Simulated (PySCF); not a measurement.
**Contact densities in `[TeH]CC(=C)F`, C3H5FTe**

Geometry:
| atom | x (Å) | y (Å) | z (Å) |
| --- | --- | --- | --- |
| C1 | -1.435 | 0.669 | 0.303 |
| C2 | -0.559 | -0.335 | 0.341 |
| F3 | -0.600 | -1.223 | 1.337 |
| C4 | 0.514 | -0.613 | -0.636 |
| Te5 | 2.523 | -0.329 | 0.174 |
| H6 | -1.406 | 1.393 | -0.511 |
| H7 | -2.189 | 0.775 | 1.084 |
| H8 | 0.501 | -1.673 | -0.931 |
| H9 | 0.418 | 0.009 | -1.532 |
| H10 | 2.284 | 1.309 | 0.349 |

Calculated values (PySCF 2.14.0): densities at the nuclei, PBE0/pcJ-1 (dyall-v2z on Te), 2c X2C, spin–orbit coupling included (SNSO), gas phase, finite nuclei, structure from PBE0-D3(BJ)/def2-SVP.

The absolute density hangs on the tight functions of the basis by several per cent; differences between compounds at one level are what counts.

Task: Mössbauer isomer shifts follow the change of the electron density at the nucleus. How does it differ from a standard at the same level?

Result: Te5: +0.4 bohr⁻³ against TeMe2, on a total of 218098 (Mulliken charge +0.11; without picture change the total would be 2.23 times as large, without relativity 0.45 times).

Of two timed runs behind this (PBE0/pcJ-1 Te:dyall-v2z NMR shielding; inputs of 10 atoms), the shorter took 47 s of wall time and the longer 3.1 min, on one thread of Arm Neoverse V2. The hosts were shared with other jobs.
